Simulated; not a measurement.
Born–Oppenheimer molecular dynamics of AlCl3FH4N (10 atoms, charge 0, multiplicity 1). It starts from a rough guess of a transition structure, not a stationary point.

Level of theory: UKS revPBE/STO-3G.

| Item | Value |
| --- | --- |
| ensemble | NVE (velocity Verlet) |
| time step | 0.5 fs |
| steps asked | 150 |
| starting velocities drawn for | 300 K |
| seed | 409022 |

Frames 5 fs apart, positions in Å, forces in eV/Å.

Velocities at 5 fs (Å/ps):

```
Al 10.14 0.73 8.83
Cl 0.02 1.93 1.53
Cl -1.31 1.52 -1.10
Cl -0.60 0.18 -2.31
H -20.09 -9.34 -11.62
F -9.14 -4.68 -5.00
H 25.16 23.97 20.19
N -4.20 -5.08 -4.34
H 2.03 6.58 0.35
H 18.57 -9.38 -24.82
```

```xyz
10
Properties=species:S:1:pos:R:3:forces:R:3 time_fs=5 energy_less_start_eV=-0.323 T=612
Al -1.189 0.221 -1.566 4.61 -0.81 4.95
Cl -0.707 -1.911 -0.168 -0.08 2.48 -0.98
Cl -0.464 -0.185 -3.408 0.27 -0.10 -1.68
Cl -2.900 0.939 -0.755 -1.57 0.70 0.24
H 0.752 0.742 0.546 -0.62 0.62 -2.17
F 0.261 1.277 -0.599 -1.83 -2.23 -0.20
H 0.490 -0.820 0.987 -1.80 -3.52 -1.07
N 1.071 -0.069 1.385 2.60 3.55 2.37
H 2.175 -0.278 1.425 -2.66 0.31 0.11
H 0.664 0.285 2.354 1.09 -1.00 -1.57
10
Properties=species:S:1:pos:R:3:forces:R:3 time_fs=10 energy_less_start_eV=-1.375 T=1627
Al -1.120 0.221 -1.502 2.57 -1.30 3.18
Cl -0.707 -1.893 -0.164 -0.17 1.97 -1.02
Cl -0.470 -0.177 -3.418 0.00 0.11 -0.58
Cl -2.907 0.942 -0.766 -0.63 0.34 -0.07
H 0.615 0.728 0.310 0.78 -0.89 1.34
F 0.204 1.241 -0.625 -1.49 -1.05 -1.09
H 0.440 -1.055 0.983 1.23 1.89 0.74
N 1.066 -0.070 1.361 -5.21 -0.63 -3.62
H 2.041 -0.241 1.425 3.50 -0.75 -0.02
H 0.761 0.223 2.300 -0.59 0.31 1.15
10
Properties=species:S:1:pos:R:3:forces:R:3 time_fs=15 energy_less_start_eV=-1.917 T=2148
Al -1.029 0.207 -1.410 -0.93 -2.64 0.23
Cl -0.709 -1.861 -0.166 -0.07 1.68 -0.91
Cl -0.475 -0.169 -3.433 -0.24 0.27 0.59
Cl -2.919 0.948 -0.777 0.36 -0.07 -0.33
H 0.621 0.584 0.285 0.16 0.76 0.61
F 0.132 1.191 -0.661 1.24 -0.11 1.11
H 0.535 -1.070 1.066 -0.13 0.63 -0.17
N 1.021 -0.075 1.300 2.59 -1.15 1.40
H 2.148 -0.274 1.392 -2.85 0.64 -0.69
H 0.775 0.189 2.345 -0.13 0.00 -1.83
10
Properties=species:S:1:pos:R:3:forces:R:3 time_fs=20 energy_less_start_eV=-1.503 T=1747
Al -0.948 0.170 -1.316 -5.64 -4.88 -3.57
Cl -0.711 -1.819 -0.175 0.05 0.81 -0.44
Cl -0.483 -0.159 -3.443 -0.31 0.27 1.51
Cl -2.929 0.953 -0.791 1.14 -0.46 -0.39
H 0.656 0.587 0.385 -0.84 0.87 -1.11
F 0.076 1.143 -0.684 5.12 3.33 3.76
H 0.545 -1.079 1.083 -0.84 0.15 -1.02
N 1.001 -0.088 1.248 -2.26 -0.47 0.60
H 1.984 -0.222 1.232 3.70 -0.22 0.08
H 0.715 0.216 2.203 -0.13 0.59 0.59
10
Properties=species:S:1:pos:R:3:forces:R:3 time_fs=25 energy_less_start_eV=-1.115 T=1377
Al -0.913 0.091 -1.253 -6.31 -2.95 -5.11
Cl -0.713 -1.771 -0.188 -0.57 -1.35 -0.29
Cl -0.492 -0.148 -3.443 -0.28 0.16 2.08
Cl -2.930 0.954 -0.807 1.66 -0.78 -0.34
H 0.570 0.733 0.329 0.94 -1.50 1.13
F 0.079 1.135 -0.665 3.98 4.45 2.09
H 0.376 -1.125 0.902 1.58 2.37 0.85
N 0.978 -0.101 1.203 1.11 0.48 -0.68
H 2.119 -0.162 1.105 -3.12 0.05 0.91
H 0.651 0.335 2.147 1.01 -0.92 -0.63
10
Properties=species:S:1:pos:R:3:forces:R:3 time_fs=30 energy_less_start_eV=-1.181 T=1439
Al -0.932 -0.009 -1.234 -2.93 3.45 -4.29
Cl -0.718 -1.733 -0.201 -0.25 -3.22 0.92
Cl -0.503 -0.135 -3.430 -0.25 -0.02 1.99
Cl -2.921 0.951 -0.826 1.60 -0.90 -0.26
H 0.617 0.658 0.384 -0.38 1.57 -1.78
F 0.131 1.177 -0.617 0.44 0.29 0.26
H 0.413 -0.854 0.823 -2.02 -4.67 -0.49
N 0.962 -0.101 1.153 1.36 4.93 3.44
H 1.958 -0.124 1.122 3.01 -0.96 -0.37
H 0.734 0.324 2.078 -0.58 -0.49 0.59
10
Properties=species:S:1:pos:R:3:forces:R:3 time_fs=35 energy_less_start_eV=-0.947 T=1215
Al -0.979 -0.082 -1.253 -1.04 7.18 -3.66
Cl -0.726 -1.717 -0.209 -0.66 -5.55 1.42
Cl -0.517 -0.122 -3.403 -0.19 -0.18 1.60
Cl -2.901 0.941 -0.846 1.36 -0.89 -0.22
H 0.664 0.756 0.244 0.72 -0.89 1.96
F 0.188 1.229 -0.570 -2.69 0.09 -3.76
H 0.365 -1.071 0.834 2.35 3.10 1.54
N 0.968 -0.055 1.136 2.42 -2.95 1.12
H 2.081 -0.245 1.108 -2.52 0.24 0.38
H 0.728 0.225 2.141 0.25 -0.15 -0.39
10
Properties=species:S:1:pos:R:3:forces:R:3 time_fs=40 energy_less_start_eV=-0.957 T=1225
Al -1.035 -0.094 -1.304 0.63 5.55 -0.99
Cl -0.737 -1.736 -0.207 0.09 -3.26 1.31
Cl -0.531 -0.111 -3.365 0.03 -0.17 0.39
Cl -2.873 0.926 -0.868 0.45 -0.39 -0.08
H 0.751 0.799 0.306 -1.33 0.49 -1.39
F 0.219 1.278 -0.560 -1.80 -1.43 -1.82
H 0.619 -0.918 1.063 -3.74 -4.91 -2.05
N 1.007 -0.036 1.149 3.39 2.35 4.28
H 1.984 -0.380 1.157 1.88 0.71 0.25
H 0.752 0.109 2.168 0.42 1.06 0.12
10
Properties=species:S:1:pos:R:3:forces:R:3 time_fs=45 energy_less_start_eV=-1.440 T=1690
Al -1.086 -0.057 -1.363 2.06 2.90 1.70
Cl -0.748 -1.778 -0.197 -0.21 -1.33 0.14
Cl -0.545 -0.100 -3.326 0.44 -0.22 -1.30
Cl -2.841 0.908 -0.890 -0.93 0.35 0.25
H 0.656 0.844 0.255 0.91 -1.21 1.55
F 0.222 1.312 -0.579 -2.73 -1.09 -2.81
H 0.476 -1.082 0.998 1.68 3.44 0.39
N 1.082 -0.028 1.215 0.31 -3.74 0.49
H 2.143 -0.359 1.255 -1.64 0.80 -0.14
H 0.853 0.191 2.240 0.11 0.11 -0.28
10
Properties=species:S:1:pos:R:3:forces:R:3 time_fs=50 energy_less_start_eV=-1.088 T=1352
Al -1.118 0.006 -1.407 3.78 0.40 4.00
Cl -0.760 -1.828 -0.185 0.11 1.07 -0.45
Cl -0.556 -0.092 -3.295 0.95 -0.33 -3.19
Cl -2.816 0.893 -0.911 -2.87 1.33 0.77
H 0.675 0.739 0.364 0.10 1.28 -1.36
F 0.196 1.327 -0.625 -1.15 -3.25 0.65
H 0.547 -0.758 0.956 -2.50 -4.90 -0.72
N 1.157 -0.062 1.298 2.48 5.46 1.14
H 2.199 -0.213 1.309 -0.20 -0.64 -0.72
H 0.957 0.325 2.259 -0.69 -0.40 -0.12
10
Properties=species:S:1:pos:R:3:forces:R:3 time_fs=55 energy_less_start_eV=-0.815 T=1085
Al -1.117 0.074 -1.418 4.38 -1.02 4.27
Cl -0.771 -1.872 -0.176 0.34 1.76 -0.43
Cl -0.560 -0.085 -3.285 1.10 -0.46 -3.69
Cl -2.810 0.886 -0.926 -3.95 1.76 1.09
H 0.741 0.809 0.281 -0.03 -0.53 0.40
F 0.153 1.304 -0.667 -0.40 -2.27 0.64
H 0.475 -0.953 0.949 2.14 1.74 1.45
N 1.234 -0.046 1.373 -3.81 -0.28 -4.49
H 2.272 -0.210 1.257 -0.19 -0.25 0.56
H 0.939 0.383 2.291 0.43 -0.43 0.21
10
Properties=species:S:1:pos:R:3:forces:R:3 time_fs=60 energy_less_start_eV=-1.292 T=1541
Al -1.078 0.132 -1.391 2.57 -3.17 2.95
Cl -0.780 -1.904 -0.170 0.23 2.33 -0.86
Cl -0.558 -0.082 -3.299 0.81 -0.31 -2.70
Cl -2.830 0.891 -0.934 -3.32 1.50 0.86
H 0.778 0.809 0.230 -0.85 -0.60 0.17
F 0.108 1.253 -0.699 1.62 -0.88 1.92
H 0.749 -0.921 1.203 -1.08 -1.11 -0.30
N 1.260 -0.022 1.386 0.89 1.65 -2.71
H 2.319 -0.282 1.293 -1.33 0.69 0.67
H 0.995 0.335 2.349 0.46 -0.10 -0.01
```

Of the whole run (75 fs, mean temperature of the second half 1449 K): The conserved energy stayed within 1.2 meV per atom of its start (net change -0.44 meV per atom), so the integration is sound. The kinetic energy rose, since the run started high on the potential surface and went downhill. It ends in pieces (AlCl3F + H4N), so much of that is their flight and rotation, not heat. A run of 0.075 ps of so small a system gives no equilibrium averages. The orbitals were unrestricted but ended closed-shell. Limits of this set-up: minimal basis.

Time of the run: 9.1 min on 1 thread of Arm Neoverse V2, with other jobs on the host, peak memory 0.13 GiB.
